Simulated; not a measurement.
C₂H₆OSi, SMILES `OC1C[SiH2]1`. Charge 0, multiplicity 1.

Cartesian coordinates in Å:
```
O -1.487 0.154 1.054
C -0.522 -0.471 0.260
C 0.043 0.312 -0.938
Si 1.266 0.003 0.422
H -2.280 0.271 0.520
H -0.730 -1.519 0.036
H 0.086 -0.197 -1.896
H -0.313 1.336 -1.009
H 2.307 -1.036 0.268
H 1.631 1.146 1.282
```

Problem. List the harmonic frequencies (cm⁻¹, unscaled) at PBE0-D4/def2-TZVP. (Estimate.)

Solution. The program gave: 207, 318, 389, 469, 542, 619, 656, 698, 786, 877, 915, 960, 1000, 1115, 1171, 1272, 1378, 1414, 2258, 2286, 3081, 3125, 3211, 3809.

Problem. Is this a minimum?

Solution. Yes, all 24 modes are real.

Problem. Give the ideal-gas thermochemistry at 298.15 K and 1 bar (rigid rotor, harmonic oscillator; point group C1, symmetry number 1).

Solution. Zero-point energy 194.7 kJ/mol; H(298) − E = 211.1 kJ/mol; entropy 298.8 J/(mol·K), of which translation 162.6, rotation 104.1, vibration 32.1; G(298) − E = 122.0 kJ/mol.

Wall-clock times of runs on this molecule (10 atoms): PBE0-D4/def2-TZVP relaxation, 19 s; PBE0-D4/def2-TZVP vibrational analysis, 85 s. They ran on 2 threads of Intel Xeon 6975P-C. The hosts were shared with other jobs. The program was a development build.
